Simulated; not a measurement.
The numbers below are computed, except where a source is named.
Task: The berkelium ion Bk64+, [Ar] 3d10 4s2 4p3. Code: a radial shooting solver on a logarithmic mesh with Libxc functionals. Model: non-relativistic Kohn-Sham, LDA (Slater exchange, Perdew-Wang correlation), spin-polarised, spherical densities, point nucleus. Every spin shell is full or empty, so the densities are truly spherical. Functionals are evaluated on that one density, not self-consistently. Rank these exchange functionals by their error against the exact value of the orbitals, and give that value: LDA, B88, PBEsol, revPBE, RPBE, PW91, OPTX, SOGGA, B86b, EV93, MS2, TASK.

Result: Exact: -315.516 hartree. From best to worst, with 100 (|E| - |E exact|)/|E exact| (equal figures are ties): B88 +0.02, B86b -0.03, PW91 -0.04, EV93 -0.19, RPBE -0.22, revPBE -0.27, MS2 -0.67, OPTX +1.39, TASK -2.16, PBEsol -2.26, SOGGA -2.28, LDA -4.87.

Time and hardware: the calculation behind this took 0.23 s of wall time on one thread (processor not recorded).
